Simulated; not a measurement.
The numbers below are computed, except where a source is named.
Polarisability of the lawrencium ion Lr6+, [Rn] 5f11, at imaginary frequency. Level of theory: scalar-relativistic Kohn-Sham, LB94 model potential, spin-polarised, spherical densities, finite nucleus; open shells are filled with parallel spins first (spin-orbit coupling, left out, can overturn this in heavy ions); Fermi nuclear charge, rms radius 5.95 fm (estimated from 0.836 A^(1/3) + 0.57 fm) (a radial shooting solver on a logarithmic mesh with Libxc functionals). Response by self-consistent Sternheimer equations with the Hartree and adiabatic LDA kernel, the relativistic mass of each level held fixed and spin-orbit coupling left out.

w (hartree),alpha1(iw) (bohr^3)
0.00266,3.322
0.0143,3.321
0.0360,3.321
0.0697,3.317
0.118,3.310
0.186,3.292
0.280,3.255
0.413,3.182
0.605,3.040
0.892,2.778
1.35,2.340
2.12,1.720
3.59,1.032
6.94,0.4488
17.5,0.1081

Static values: alpha1 = 3.322 bohr^3 (0.4922 angstrom^3; uncoupled 6.313). C6 = 18.95, triple-dipole C9 = 44.53 atomic units. One-pole (London) frequency 4 C6 / (3 alpha1^2) = 2.290 hartree, against 3.795 for minus the highest occupied eigenvalue.

Timing: the run behind this took 2.3 s on one thread (processor not recorded).
